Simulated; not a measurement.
Results at the PBE0-D4/def2-TZVP geometry: HOMO energy (ωB97M-V/def2-TZVPP) -9.37 eV; HOMO energy (B3LYP/def2-TZVPP) -6.88 eV; size of the dipole moment (B3LYP/def2-TZVPP) 1.91 D.

Q: Which molecule gave them?
A. `B/N=C\Cl`
B. `[CH2]1O[CH2][GaH]1`
C. `O[SiH]1C[Se]1`
D. `OC1=N[SiH]1O`

A: B. The others give `OC1=N[SiH]1O`: -9.27, -6.79, 1.07; `O[SiH]1C[Se]1`: -8.74, -6.34, 1.90; `B/N=C\Cl`: -10.58, -8.20, 1.32.

B3LYP here is the variant with VWN-RPA as its local correlation; programs differ in this.

Wall times of runs on species here: PBE0-D4/def2-TZVP vibrational analysis (4 runs), 62 s to 1.7 min each. They ran on 2 to 4 threads of various Arm Neoverse and Intel Xeon processors. Shared hosts; development build.
